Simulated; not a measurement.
Species: Ce III. Configuration: [Xe] 4f1.5 5d0.5 (fractional occupations, a model configuration).

Calculated with a radial shooting solver on a logarithmic mesh with Libxc functionals: Dirac Kohn-Sham, LDA (Slater exchange, Perdew-Wang correlation), spin-unpolarised, spherical densities, finite nucleus; open shells fill j = l - 1/2 first; Fermi nuclear charge, rms radius 4.8771 fm.

Energy parts (eV):
total: -241027.51
kinetic: 258497.29
electron-nucleus: -586702.84
Hartree: 92709.41
exchange-correlation: -5531.36

Orbitals (lengths in bohr, moments of r in powers of bohr):
| orbital | occ. | eigenvalue (eV) | <r^4> | small-component weight |
|---|---|---|---|---|
| 1s1/2 | 2 | -40199.55 | 1.781e-06 | 4.60e-02 |
| 2s1/2 | 2 | -6442.799 | 0.0002930 | 9.99e-03 |
| 2p1/2 | 2 | -6086.652 | 0.0001841 | 1.00e-02 |
| 2p3/2 | 4 | -5640.603 | 0.0002295 | 9.44e-03 |
| 3s1/2 | 2 | -1393.535 | 0.01197 | 3.06e-03 |
| 3p1/2 | 2 | -1242.295 | 0.01113 | 3.00e-03 |
| 3p3/2 | 4 | -1154.675 | 0.01315 | 2.84e-03 |
| 3d3/2 | 4 | -889.1036 | 0.01006 | 2.72e-03 |
| 3d5/2 | 6 | -870.2617 | 0.01060 | 2.67e-03 |
| 4s1/2 | 2 | -288.8134 | 0.3088 | 9.46e-04 |
| 4p1/2 | 2 | -232.6825 | 0.3627 | 8.80e-04 |
| 4p3/2 | 4 | -213.8002 | 0.4277 | 8.24e-04 |
| 4d3/2 | 4 | -121.5220 | 0.6680 | 6.78e-04 |
| 4d5/2 | 6 | -118.2293 | 0.7045 | 6.63e-04 |
| 4f5/2 | 1.5 | -15.8039 | 8.403 | 3.27e-04 |
| 4f7/2 | 0 | -15.4898 | 8.873 | 3.22e-04 |
| 5s1/2 | 2 | -51.7681 | 10.12 | 2.08e-04 |
| 5p1/2 | 2 | -36.5503 | 16.83 | 1.66e-04 |
| 5p3/2 | 4 | -33.8220 | 20.28 | 1.52e-04 |
| 5d3/2 | 0.5 | -14.3846 | 98.53 | 7.26e-05 |
| 5d5/2 | 0 | -14.1400 | 104.1 | 7.06e-05 |

The highest occupied level is 5d3/2 at -14.385 eV. The configuration is held as typed, so some empty levels lie below it. Summed over all electrons, <r^2> = 45.03 bohr^2, which gives a Langevin (diamagnetic) susceptibility term of -35.7 x 10^-6 cm^3/mol.

Run time: the calculation behind this took 0.14 s on one thread (processor not recorded).
